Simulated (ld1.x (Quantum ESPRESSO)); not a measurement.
# PBEsol PAW dataset for mercury (Hg), scalar-relativistic all-electron reference.

Hg (Z = 80), PAW, made with ld1.x (Quantum ESPRESSO) 7.5 (PBEsol, scalar-relativistic). Core [Kr] 4d10 4f14, reference 5s2 5p6 5d10 6s1 6p0 (charge +1). Waves: 5s (bound): rcut 1.20, rcutus 1.65 bohr; 6s (bound): rcut 1.20, rcutus 1.65 bohr; 5p (bound): rcut 1.60, rcutus 2.05 bohr; 6p (bound, empty): rcut 1.60, rcutus 2.05 bohr; 5d (bound): rcut 1.70, rcutus 1.85 bohr; 5d channel at -0.2 Ry: rcut 1.70, rcutus 1.85 bohr. Local part: all-electron potential smoothed inside 1.85 bohr (lloc = -1). Core correction: Bessel-smoothed model core inside 1.05 bohr. Augmentation charge: PSQ, inside the norm-conserving radii.

All-electron outer shells of the reference configuration (PBEsol, scalar-relativistic, ld1.x):

| shell | level (eV) | outermost node (bohr) | outermost maximum (bohr) |
| --- | --- | --- | --- |
| 4d | -357.65 | 0.20 | 0.40 |
| 5s | -127.34 | 0.47 | 0.82 |
| 4f | -105.02 | – | 0.37 |
| 5p | -75.65 | 0.51 | 0.93 |
| 5d | -18.88 | 0.55 | 1.17 |
| 6s | -14.76 | 1.08 | 2.13 |
| 6p | -7.38 | 1.27 | 2.84 |

What the tests gave:

```
Configuration tests                       : test run stopped at test 4 of 7 (negative norm?)
Lowest eigenvalue of the overlap operator : -0.13 (s channel); it is negative, so in a basis up to 400 Ry S is not positive definite and the file is unfit for use
Density cutoff estimated by the generator : 200 Ry
```

The ghost test of this file was not conclusive. Its overlap operator is not positive definite in a basis up to 400 Ry (lowest eigenvalue s -0.13), so the file is unfit for use: the generalised eigenproblem breaks down once the basis is large enough, and its test numbers describe a broken file.

Generation and tests took about 2.2 s on one core of a shared server CPU.
